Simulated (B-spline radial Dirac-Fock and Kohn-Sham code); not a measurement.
**Scattering functions of Er⁺**

System: Er⁺, [Xe] 4f13 (an excited configuration).

Calculated with a radial finite-basis atomic code, using configuration-average Dirac-Fock orbitals. f₀ is the Fourier transform of the spherical electron density, S the Waller-Hartree incoherent function, and s = sin θ/λ.

| s (Å⁻¹) | f₀ | S |
| --- | --- | --- |
| 0 | 67.000 | 0.000 |
| 0.07 | 65.549 | 1.692 |
| 0.09 | 64.659 | 2.653 |
| 0.1 | 64.149 | 3.178 |
| 0.13 | 62.408 | 4.852 |
| 0.15 | 61.109 | 5.996 |
| 0.19 | 58.302 | 8.224 |
| 0.22 | 56.112 | 9.800 |
| 0.27 | 52.483 | 12.237 |
| 0.33 | 48.377 | 14.915 |
| 0.4 | 44.082 | 17.750 |
| 0.48 | 39.815 | 20.627 |
| 0.58 | 35.266 | 23.782 |
| 0.7 | 30.686 | 27.139 |
| 0.85 | 26.065 | 30.872 |
| 1.03 | 21.938 | 34.825 |
| 1.24 | 18.689 | 38.886 |
| 1.51 | 16.025 | 43.269 |
| 1.82 | 13.796 | 47.103 |
| 2.2 | 11.356 | 50.468 |
| 2.66 | 8.801 | 53.409 |
| 3.22 | 6.666 | 56.069 |
| 3.9 | 5.304 | 58.460 |

f₀ starts at the number of electrons, 67, and has fallen to half at s ≈ 0.63 Å⁻¹. The sum of ⟨r²⟩ over the electrons is 41.73 bohr².
